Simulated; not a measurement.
Consider the ligand exchange at a Ge–O bond: `[CH3][Ge]([OH])([F])[F]` + HBr → `[CH3][Ge]([F])([F])[Br]` + H₂O.

Gas-phase electronic energies from the program, PBE0-D4/def2-TZVP geometries. CCSD(T)/CBS is the MP2 limit (def2-TZVPP, def2-QZVPP) plus CCSD(T) − MP2 in def2-TZVPP, frozen cores. This one scheme is used for every species. Functionals use def2-TZVPP. For Br, Ge outer-core shells are correlated without core-valence functions, which leaves a few kJ/mol of doubt a bond. Scalar relativity is left out up to krypton. One conformer a species, not always the lowest.

Question: Is it downhill or uphill in electronic energy at CCSD(T)/CBS, and by how much? (Estimate.)

Answer: the program gave: Downhill: ΔE = -0.34 eV.

Question: What do these levels give: revPBE-D4, BLYP-D4, BHLYP-D4, revPBE, BLYP, MP2/def2-SVP? (Estimate.)

Answer: the program gave: revPBE-D4 -0.39, BLYP-D4 -0.34, BHLYP-D4 -0.35, revPBE -0.38, BLYP -0.30, MP2/def2-SVP -0.18 eV.

Question: What do rigid-rotor, harmonic-oscillator terms from PBE0-D4/def2-TZVP frequencies (298.15 K, 1 bar) make of the CCSD(T)/CBS value? (Best estimate.)

Answer: the program gave: ΔZPE = +0.07 eV, ΔH = -0.26 eV, ΔS = 2 J/(mol·K), ΔG = -0.27 eV.

Largest T1 diagnostic among the species: 0.012.

Leaving LDA and LC-ωPBE aside and taking each functional with its dispersion term where it has one, the values, not all of them listed here, spread over 0.13 eV, from HSE06-D4 to CAM-B3LYP-D4. LDA lies +0.06 eV from PBE without D4. The D4 term adds −0.04 eV with B3LYP and −0.02 eV with PBE0; it sums over pairs of atoms, weighted by their polarisabilities, and B3LYP, whose exchange is more repulsive, gets the larger term. At CCSD(T), def2-SVP lies +0.19 eV from the extrapolated value and def2-TZVPP +0.06 eV.

B3LYP here is the variant with VWN-RPA as its local correlation; programs differ in this.

Wall times of runs on species here (2 to 9 atoms): LC-wPBE/def2-TZVPP single point, 0.55 s on 2 threads; PBE0-D4/def2-TZVPP single point (4 runs), 0.2 to 6.5 s each on 2 to 4 threads; CCSD(T)/def2-QZVPP single point (2 runs), 1.4 to 6.5 s each on 2 threads; CCSD(T)/def2-TZVPP single point (4 runs), 0.3 s to 8.4 min each on 2 to 4 threads. The processor was AMD EPYC 7R13 (where recorded). Some hosts were shared with other jobs. The program was a development build.
